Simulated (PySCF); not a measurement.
## Computed spin Hamiltonian

Compound: C7H7 (doublet state).
Atom-mapped SMILES: `[CH:1]#[C:2][C@H:3]1[CH:4][CH2:5][CH:6]=[CH:7]1` (hydrogens: H8 on C1; H9 on C3; H10 on C4; H11, H12 on C5; H13 on C6; H14 on C7)

Geometry (GFN2-xTB, Å), atoms numbered from 1 in this order:
```xyz
14
C7H7 angstrom
C      2.6651   -0.4283    1.4223
C      1.7705   -0.3463    0.6314
C      0.6421   -0.2565   -0.2894
C     -0.5119   -1.0757    0.1745
C     -1.6876   -0.2197    0.4535
C     -1.1992    1.1486    0.0814
C      0.0595    1.1347   -0.3254
H      3.4598   -0.4977    2.1039
H      1.0106   -0.5630   -1.2831
H     -0.4477   -2.1198    0.4069
H     -2.0049   -0.2612    1.5060
H     -2.5695   -0.5093   -0.1359
H     -1.8352    2.0145    0.1502
H      0.6477    1.9792   -0.6384
```

Method: PySCF 2.14.0, UKS B3LYP, pcH-1 on C H, non-relativistic, mean-field spin-orbit, GIAO. Geometry: GFN2-xTB; no solvent, vibrations or thermal averaging. Couplings are sensitive to structure, and on GFN2-xTB geometries they can be far from those on DFT ones. The SCF solution wasn't tested for stability.

```
g1, g2, g3                      : 2.00217, 2.00268, 2.00289
g_iso                           : 2.00258
Form of g                       : rhombic: the two nearest values differ by 28 % of g3 − g1
⟨S²⟩                            : 0.7540 (exact 0.7500)
α and β electrons               : 25, 24
HOMO–LUMO gap, α and β orbitals : 5.54, 5.54 eV
Basis functions                 : 245
```

Hyperfine couplings atom by atom, in 10⁻⁴ cm⁻¹; T1 to T3 are the principal values of the dipolar part (1 × 10⁻⁴ cm⁻¹ = 2.998 MHz):

| atom | isotope | a_iso | T1 | T2 | T3 | Mulliken spin population |
| --- | --- | --- | --- | --- | --- | --- |
| C1 | 13C | 1.9 | -1.0 | -0.2 | 1.2 | 0.02 |
| C2 | 13C | 26.0 | -1.3 | -0.8 | 2.1 | 0.02 |
| C3 | 13C | -10.1 | -0.7 | 0.0 | 0.7 | -0.06 |
| C4 | 13C | 32.0 | -27.5 | -27.5 | 55.0 | 1.03 |
| C5 | 13C | -11.4 | -0.8 | 0.1 | 0.7 | -0.09 |
| C6 | 13C | 0.2 | -0.4 | -0.2 | 0.7 | 0.00 |
| C7 | 13C | 0.0 | -0.5 | -0.3 | 0.8 | 0.00 |
| H8 | 1H | -0.1 | -0.6 | -0.2 | 0.8 | 0.00 |
| H9 | 1H | 34.9 | -1.8 | -1.3 | 3.1 | 0.04 |
| H10 | 1H | -21.1 | -13.0 | -0.2 | 13.3 | -0.04 |
| H11 | 1H | 37.3 | -1.7 | -1.2 | 2.9 | 0.05 |
| H12 | 1H | 37.8 | -1.7 | -1.4 | 3.1 | 0.04 |
| H13 | 1H | -0.6 | -0.6 | -0.5 | 1.1 | 0.00 |
| H14 | 1H | -0.4 | -0.6 | -0.5 | 1.1 | 0.00 |

Largest spin populations (Mulliken): C4 (+1.03), C5 (-0.09) and C3 (-0.06). No atom but C4 exceeds +0.15. The angles at C4 add up to 359.5°, so it is planar; its axial dipolar tensor and the negative coupling of its proton fit spin in a p orbital normal to that plane.

Under fast tumbling the dipolar parts average out, and these isotropic splittings remain: 1 × 1H (H12, I = 1/2, 2 lines) with 4.04 mT, 1 × 1H (H11, I = 1/2, 2 lines) with 3.99 mT, 1 × 1H (H9, I = 1/2, 2 lines) with 3.74 mT, 1 × 1H (H10, I = 1/2, 2 lines) with 2.25 mT, 1 × 1H (H13, I = 1/2, 2 lines) with 0.06 mT and 1 × 1H (H14, I = 1/2, 2 lines) with 0.05 mT.

The 13C coupling of C4 (96.0 MHz) shows only in satellite lines or after enrichment, since that isotope makes up about 1.07 % of natural carbon.

Examples of negative spin density at the nucleus (bohr⁻³): C5 (-0.0304), C3 (-0.0271) and H10 (-0.0141).

Timing: the PySCF run behind this (14 atoms in its input) took 40 s (wall time) on one thread of Arm Neoverse V2, with a peak memory of 0.98 GiB. The host was shared with other jobs.
